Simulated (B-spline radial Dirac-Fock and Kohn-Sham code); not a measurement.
## How the binding energies of Th²²⁺ add up

System: the Th²²⁺ ion, configuration [Xe] 4f14; nuclear rms radius 5.7848 fm (A = 232).

The run's input, task.json:

```json
{"items": [{
  "Z": 90,
  "q": 22,
  "cfg": [[1, 0, 2], [2, 0, 2], [2, 1, 6], [3, 0, 2], [3, 1, 6], [3, 2, 10], [4, 0, 2], [4, 1, 6], [4, 2, 10], [4, 3, 14], [5, 0, 2], [5, 1, 6]],
  "A": 232,
  "rrms": 5.7848,
  "do": ["binding"]
}]}
```

Run with: `python xray_run.py task.json out`

These are calculated numbers from a radial B-spline solver; the model is Dirac-Fock energy differences between relaxed states, corrected for Breit and QED terms. Correlation and solid-state effects are left out. Energies are counted from the vacuum level.

All terms are in eV, carry their sign (relaxation lowers the binding energy) and add up to the binding energy; ⟨r⟩ is the mean radius of the orbital in the initial state.

```
subshell  −ε (Koopmans)  relaxation    Breit      QED  binding energy  ⟨r⟩ (bohr)
       K       110947.4      -90.56  -444.91  -236.82        110175.1       0.014
      L1        21150.5      -49.84   -54.65   -38.62         21007.4       0.058
      L2        20371.7      -55.40   -90.17    -2.60         20223.6       0.048
      L3        16933.7      -49.85   -49.07    -4.90         16829.9       0.057
      M1         5753.3      -24.01   -10.84    -9.10          5709.3       0.152
      M2         5401.2      -25.47   -18.22    -0.88          5356.6       0.143
      M3         4603.9      -22.52    -9.28    -1.30          4570.8       0.161
      M4         4045.5      -25.95    -8.10     0.65          4012.1       0.139
      M5         3883.1      -24.96    -5.37     0.24          3853.0       0.144
      N1         1851.0       -6.75    -2.61    -2.40          1839.3       0.330
      N2         1691.8       -6.88    -4.39    -0.18          1680.4       0.329
      N3         1482.2       -5.54    -2.00    -0.30          1474.3       0.363
      N4         1225.6       -5.84    -1.48     0.19          1218.5       0.361
      N5         1186.3       -5.45    -0.83     0.09          1180.1       0.371
      N6          851.5       -6.12    -0.16     0.17           845.4       0.359
      N7          841.4       -5.91     0.13     0.13           835.8       0.364
      O1          759.6       -0.76    -0.73    -0.66           757.5       0.667
      O2          689.6       -0.78    -1.15    -0.04           687.6       0.686
      O3          632.7       -0.59    -0.53    -0.07           631.5       0.743
```

For the deepest level, K (1s), the Breit terms make up -0.404 % of the binding energy, QED -0.215 % and orbital relaxation -0.082 %.

Going to the tabulated ground configuration of the next ion removes an electron from O3 (5p3/2), computed at 631.5 eV. NIST lists 650 ± 40 eV as the ionisation energy of this species (theoretical), +18.46 eV from the computed value, within the stated uncertainty.
